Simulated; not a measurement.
All-electron atom: the fermium ion Fm2+ in [Rn] 5f10 6d2 (not the ground configuration).

All-electron calculation, Dirac Kohn-Sham, PBE, spin-unpolarised, spherical densities, point nucleus; open shells fill j = l - 1/2 first. Program: a radial shooting solver on a logarithmic mesh with Libxc functionals.

Energy parts (eV):
total: -950275.15
kinetic: 1232630.43
electron-nucleus: -2515226.98
Hartree: 347576.92
exchange-correlation: -15255.52

Orbitals (lengths in bohr, moments of r in powers of bohr; r(max) is where P^2 peaks):
| orbital | occ. | eigenvalue (eV) | r(max) | <r^4> | small-component weight |
|---|---|---|---|---|---|
| 1s1/2 | 2 | -142592.0 | 0.006885 | 1.230e-07 | 1.56e-01 |
| 2s1/2 | 2 | -27530.43 | 0.04243 | 0.00001595 | 3.74e-02 |
| 2p1/2 | 2 | -26598.37 | 0.02950 | 8.894e-06 | 3.75e-02 |
| 2p3/2 | 4 | -20742.10 | 0.03955 | 0.00001968 | 3.05e-02 |
| 3s1/2 | 2 | -7145.739 | 0.1205 | 0.0005674 | 1.30e-02 |
| 3p1/2 | 2 | -6725.597 | 0.1110 | 0.0004745 | 1.29e-02 |
| 3p3/2 | 4 | -5346.651 | 0.1307 | 0.0008439 | 1.08e-02 |
| 3d3/2 | 4 | -4711.151 | 0.09984 | 0.0005222 | 1.07e-02 |
| 3d5/2 | 6 | -4446.802 | 0.1049 | 0.0006116 | 1.03e-02 |
| 4s1/2 | 2 | -1923.176 | 0.2672 | 0.01106 | 4.86e-03 |
| 4p1/2 | 2 | -1730.028 | 0.2626 | 0.01104 | 4.75e-03 |
| 4p3/2 | 4 | -1355.643 | 0.2999 | 0.01838 | 3.95e-03 |
| 4d3/2 | 4 | -1057.958 | 0.2864 | 0.01837 | 3.74e-03 |
| 4d5/2 | 6 | -991.6427 | 0.2967 | 0.02099 | 3.55e-03 |
| 4f5/2 | 6 | -599.4446 | 0.2476 | 0.01953 | 3.21e-03 |
| 4f7/2 | 8 | -581.0244 | 0.2520 | 0.02080 | 3.13e-03 |
| 5s1/2 | 2 | -460.5860 | 0.5436 | 0.1798 | 1.69e-03 |
| 5p1/2 | 2 | -381.2247 | 0.5550 | 0.2080 | 1.58e-03 |
| 5p3/2 | 4 | -284.1076 | 0.6289 | 0.3497 | 1.28e-03 |
| 5d3/2 | 4 | -169.5809 | 0.6651 | 0.5330 | 1.07e-03 |
| 5d5/2 | 6 | -155.1634 | 0.6881 | 0.6193 | 1.00e-03 |
| 6s1/2 | 2 | -81.8331 | 1.131 | 4.116 | 4.25e-04 |
| 6p1/2 | 2 | -57.6431 | 1.221 | 6.429 | 3.45e-04 |
| 6p3/2 | 4 | -41.5519 | 1.427 | 12.86 | 2.43e-04 |
| 5f5/2 | 6 | -29.2742 | 0.8079 | 3.252 | 5.64e-04 |
| 5f7/2 | 4 | -27.1131 | 0.8241 | 3.735 | 5.38e-04 |
| 7s1/2 | 0 | -17.5123 | 2.754 | 161.6 | 6.73e-05 |
| 6d3/2 | 2 | -16.3946 | 1.897 | 67.89 | 1.09e-04 |
| 6d5/2 | 0 | -15.3398 | 2.000 | 83.72 | 9.70e-05 |
| 7p1/2 | 0 | -12.7430 | 3.257 | 324.2 | 4.74e-05 |
| 7p3/2 | 0 | -10.8119 | 3.807 | 549.7 | 3.76e-05 |

The highest occupied level is 6d3/2 at -16.395 eV. The configuration is held as typed, so some empty levels lie below it. Summed over all electrons, <r^2> = 58.60 bohr^2, which gives a Langevin (diamagnetic) susceptibility term of -46.4 x 10^-6 cm^3/mol. The density falls to 0.001 e/bohr^3 at r = 3.93 bohr.

Time and hardware: the calculation behind this took 0.24 s (wall time) on one thread of Arm Neoverse V2. The host was shared with other jobs, which can slow a run.
